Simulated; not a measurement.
Task: The table gives one normalised radial function P(r) = r R(r) (large component) of Db in [Rn] 5f14 6d3 7s2 (r in bohr). Method: Dirac Kohn-Sham, PBE, spin-unpolarised, spherical densities, point nucleus; open shells are shared between the two j in proportion to 2j + 1; computed with a radial shooting solver on a logarithmic mesh with Libxc functionals.

r           P
0.001236   0.0030
0.001981   0.0070
0.003176   0.0157
0.005132   0.0342
0.008228   0.0686
0.01319    0.1229
0.02132    0.1794
0.03418    0.1630
0.05479   -0.0206
0.08855   -0.2476
0.142     -0.0361
0.2276     0.3510
0.3678    -0.1879
0.5897    -0.3997
0.9453     0.6339
1.528      0.9074
2.449      0.3552
3.927      0.0465
6.346      0.0013
10.17      0.0000

Which n and l does it have? It may be an empty orbital.

Result: n = 6, l = 1: the number of nodes gives n - l - 1 = 4, the rise at small r points to l (this Dirac orbital starts as r^gamma with gamma = sqrt((l + 1)^2 - (Z/c)^2) = 1.85; the j = 3/2 orbital of l + 1 starts with the same power, but with a smaller coefficient, and then steepens), and the extent must fit the shell. The curve is that of 6p3/2; the two j differ most near the nucleus, where j = l - 1/2 has the larger amplitude, and in heavy atoms j = l - 1/2 is also the more compact. 6p3/2: eigenvalue -32.023 eV, 4 radial nodes at r = 0.0528, 0.147, 0.330, 0.723 bohr, <r> = 1.49 bohr, 90 % of the charge inside 2.16 bohr.

Time and hardware: the run behind this took 0.32 s (wall time) on one thread (processor not recorded).
